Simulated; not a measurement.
BC3. Charge 0, multiplicity 4. Geometry PBE-D4/def2-TZVP; atoms count from 1.

Cartesian coordinates in Å:
```
B 0.6447 1.6714 0.9340
C -0.2126 -0.5512 -0.3080
C 0.1999 0.5179 0.2894
C -0.6320 -1.6381 -0.9154
```

The structure comes from a short search, and lower isomers may exist.

(1) Estimate the Mulliken populations from the PBE0/def2-TZVP orbitals of the program.

(2) Where does the spin sit?

(3) And the Mayer bond orders between bonded heavy atoms (over 0.3)?

## Answers

(1) 
| atom | charge (e) | spin (α − β) |
| --- | --- | --- |
| B1 | 0.01 | 1.79 |
| C2 | 0.27 | 0.04 |
| C3 | 0.04 | 0.36 |
| C4 | -0.31 | 0.81 |
Mulliken values and Mayer orders depend strongly on the basis.

(2) Summed by element: B 1.79, C 1.21, of 3 unpaired in all. Largest on single atoms: B1 1.79, C4 0.81, C3 0.36.

(3) B1–C3 1.89 (1.39 Å); C2–C3 2.02 (1.29 Å); C2–C4 1.16 (1.31 Å).
